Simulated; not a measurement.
Species: C3H6O (charge 0, singlet). SMILES: C(C=O)C
Geometry from a B3LYP-D3(BJ)/def2-TZVP optimisation:
```xyz
10

C     -1.5238     0.0613     0.0765
C     -0.3288    -0.3284    -0.7795
C      1.0078    -0.0772    -0.1359
O      1.1675     0.3908     0.9614
H     -1.5255    -0.4909     1.0163
H     -1.4953     1.1225     0.3239
H     -2.4572    -0.1461    -0.4476
H     -0.3236     0.2053    -1.7384
H     -0.3534    -1.3908    -1.0534
H      1.8839    -0.3607    -0.7585
```

CCSD(T) with the program in growing basis sets, 24 correlated electrons. Correlated levels leave the core frozen unless marked. Open shells are spin-unrestricted. Spin-orbit coupling is left out. No relativistic terms. Costs are ratios of core time to the smallest set, on shared machines of one kind, and rough; they hold the program's checks for lower states.

```
basis        functions  cost over smallest  E(corr) (Eh)  electronic atomisation energy (kcal/mol)
-----------  ---------  ------------------  ------------  ----------------------------------------
aug-cc-pVDZ        146                  1×       -0.6890                                     910.8
aug-cc-pVTZ        322                 10×             ?                                         ?
```

**Question.** What does the step to aug-cc-pVTZ buy, and how does its cost grow by formal scaling?

**Answer.** Formally CCSD grows as o²v⁴ and (T) as o³v⁴; with o = 12 and v going from 130 to 306 both grow 31-fold in the last step, while integrals and the mean field grow more slowly. That step adds 126.5 mEh of correlation energy and 41.8 kcal/mol to the atomisation energy. Row: E(corr) (Eh) -0.8155, electronic atomisation energy (kcal/mol) 952.6.
